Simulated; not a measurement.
Reactions of CH$_{3}$FN$_{2}$Si, SMILES `N[SiH]1N=C1F`.

Calculated with an electronic-structure code (gas phase, PBE0-D4/def2-TZVP geometries, no zero-point term in ΔE). CCSD(T)/CBS is the MP2 limit (def2-TZVPP, def2-QZVPP) plus CCSD(T) − MP2 in def2-TZVPP, frozen cores. This one scheme is used for every species, atoms too. Open shells (•) are unrestricted, without spin–orbit coupling. Spin–orbit coupling would lower the free atoms: a little for C, F, Si. One conformer a species, not always the lowest.

(1) Order these by ΔE at CCSD(T)/CBS, lowest first. (Estimate.)
A. `N[SiH]1N=C1F` + HCl → `N[SiH]1N=C1Cl` + H–F
B. `N[SiH]1N=C1F` + H₂ → `N[SiH]1C=N1` + H–F
C. `N[SiH]1N=C1F` → `N[Si]1(F)C=N1`
D. `N[SiH]1N=C1F` + H₂ → `FC1=N[SiH2]1` + NH₃
E. `N[SiH]1N=C1F` + HCl → `FC1=N[SiH]1Cl` + NH₃
F. `N[SiH]1N=C1F` + CH₄ → `C[SiH]1N=C1F` + NH₃
G. `N[SiH]1N=C1F` → C• + F• + 3 H• + 2 N• + Si•

Largest T1 diagnostic: 0.016, for `FC1=N[SiH2]1`.

## Answers

(1) C (-173.2 kJ/mol), B (-57.9 kJ/mol), E (-20.9 kJ/mol), A (-12.5 kJ/mol), D (+57.5 kJ/mol), F (+71.7 kJ/mol), G (+2997.6 kJ/mol).

Wall times of runs on species here (2 to 9 atoms): CCSD(T)/def2-QZVPP single point (5 runs), 0.15 to 10 s each; PBE0-D4/def2-TZVP vibrational analysis (12 runs), 0.15 s to 3.3 min each. They ran on 2 threads of various AMD EPYC, Arm Neoverse and Intel Xeon processors (where recorded). Some hosts were shared, and the program was a development build.
